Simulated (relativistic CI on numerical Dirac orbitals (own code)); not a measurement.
# Line list: Forbidden lines, Cm XLVI

Computed by Dirac-Coulomb-Breit CI, orbitals from a KLI potential per configuration, a model potential for QED, unscaled Slater integrals (own radial code, finite nucleus).

CI space (outside the closed core [Ar] 3d10): 4s2 4p6 4d10 4f5, 4s2 4p6 4d9 4f6, 4s2 4p6 4d10 4f4 5s, 4s2 4p5 4d10 4f6, 4s2 4p6 4d10 4f4 5p, 4s2 4p6 4d10 4f3 5s2, 4s 4p6 4d10 4f6, 4s2 4p6 4d10 4f3 5s 5p, 4s2 4p6 4d10 4f4 5d, 4s2 4p6 4d10 4f3 5p2, 4s2 4p6 4d10 4f3 5s 5d, 4p6 4d10 4f7, 4s2 4p6 4d10 4f4 6p. Levels of other configurations are missing.

| λ vac (nm) | Lower | Upper | Type | A (s⁻¹) | log gf |
| --- | --- | --- | --- | --- | --- |
| 55.373 | 4s2 4p6 4d10 4f5 6H°_5/2 [3] | 4s2 4p6 4d10 4f5 2D°_5/2 [25] | M1 | 3.73e+04 | -4.99 |
| 59.175 | 4s2 4p6 4d10 4f5 6H°_7/2 [2] | 4s2 4p6 4d10 4f5 2G°_7/2 [22] | M1 | 1.52e+04 | -5.20 |
| 60.463 | 4s2 4p6 4d10 4f5 2L°_15/2 [6] | 4s2 4p6 4d10 4f5 4K°_13/2 [34] | M1 | 1.18e+04 | -5.04 |
| 63.965 | 4s2 4p6 4d10 4f5 6H°_5/2 [3] | 4s2 4p6 4d10 4f5 2G°_7/2 [22] | M1 | 5.42e+04 | -4.58 |
| 67.332 | 4s2 4p6 4d10 4f5 6H°_7/2 [2] | 4s2 4p6 4d10 4f5 6F°_5/2 [16] | M1 | 3.82e+04 | -4.81 |
| 69.233 | 4s2 4p6 4d10 4f5 6H°_7/2 [2] | 4s2 4p6 4d10 4f5 6H°_9/2 [15] | M1 | 9.53e+04 | -4.16 |
| 71.404 | 4s2 4p6 4d10 4f5 6H°_9/2 [7] | 4s2 4p6 4d10 4f5 4G°_7/2 [24] | M1 | 3.51e+04 | -4.67 |
| 73.604 | 4s2 4p6 4d10 4f5 6H°_5/2 [3] | 4s2 4p6 4d10 4f5 6F°_5/2 [16] | M1 | 5.93e+04 | -4.54 |
| 75.549 | 4s2 4p6 4d10 4f5 4I°_13/2 [9] | 4s2 4p6 4d10 4f5 4L°_15/2 [27] | M1 | 2.42e+04 | -4.48 |
| 77.664 | 4s2 4p6 4d10 4f5 4F°_3/2 [4] | 4s2 4p6 4d10 4f5 6F°_5/2 [16] | M1 | 2.82e+04 | -4.82 |
| 77.827 | 4s2 4p6 4d10 4f5 2L°_15/2 [6] | 4s2 4p6 4d10 4f5 4M°_17/2 [23] | M1 | 3.77e+04 | -4.21 |
| 78.610 | 4s2 4p6 4d10 4f5 4G°_5/2 [1] | 4s2 4p6 4d10 4f5 4F°_3/2 [4] | M1 | 2.78e+04 | -4.99 |
| 79.939 | 4s2 4p6 4d10 4f5 6F°_1/2 [5] | 4s2 4p6 4d10 4f5 4F°_3/2 [18] | M1 | 4.58e+04 | -4.76 |
| 83.259 | 4s2 4p6 4d10 4f5 4G°_5/2 [1] | 4s2 4p6 4d10 4f5 6H°_5/2 [3] | M1 | 4.62e+04 | -4.54 |
| 87.772 | 4s2 4p6 4d10 4f5 6H°_9/2 [7] | 4s2 4p6 4d10 4f5 6H°_11/2 [19] | M1 | 3.40e+04 | -4.33 |
| 89.682 | 4s2 4p6 4d10 4f5 2L°_15/2 [6] | 4s2 4p6 4d10 4f5 4M°_15/2 [17] | M1 | 4.18e+04 | -4.09 |
| 93.064 | 4s2 4p6 4d10 4f5 4G°_5/2 [1] | 4s2 4p6 4d10 4f5 6H°_7/2 [2] | M1 | 5.25e+04 | -4.26 |
| 95.055 | 4s2 4p6 4d10 4f5 4I°_11/2 [8] | 4s2 4p6 4d10 4f5 6H°_13/2 [20] | M1 | 1.51e+04 | -4.54 |
| 100.15 | 4s2 4p6 4d10 4f5 4I°_11/2 [8] | 4s2 4p6 4d10 4f5 6H°_11/2 [19] | M1 | 1.96e+04 | -4.45 |
| 100.33 | 4s2 4p6 4d10 4f5 4I°_13/2 [9] | 4s2 4p6 4d10 4f5 6H°_13/2 [20] | M1 | 2.63e+04 | -4.26 |

Terms are leading LS components. Brackets give the number of a level in order of energy, since labels repeat. The list gives strong lines, with weight on those to low levels, among the lowest 400 of 9793 levels, so that lines to higher ones, which can be the strongest, are missing. Levels whose partners in the same complex of configurations lie outside the list can be far off, and so can their lines. Rates are taken at the computed energies, electric ones in the length gauge.

At this charge energies of transitions that change n are usually good to better than 1 %, and those within a shell (Δn = 0) to a few per cent.

**Question.** From the table, what is the radiative lifetime of 4s2 4p6 4d10 4f5 6F°_5/2?

**Answer.** The listed rates from this level add up to about 1.26e+05 s⁻¹, 100 % of its decay; with all channels τ = 7.92e-06 s.

LS names give the leading component of a level, which can be under half, so a name can repeat, a term be missing and a line seem to break the LS rules.

Cost: the calculation behind this took 15 s of wall time on one thread (processor not recorded).
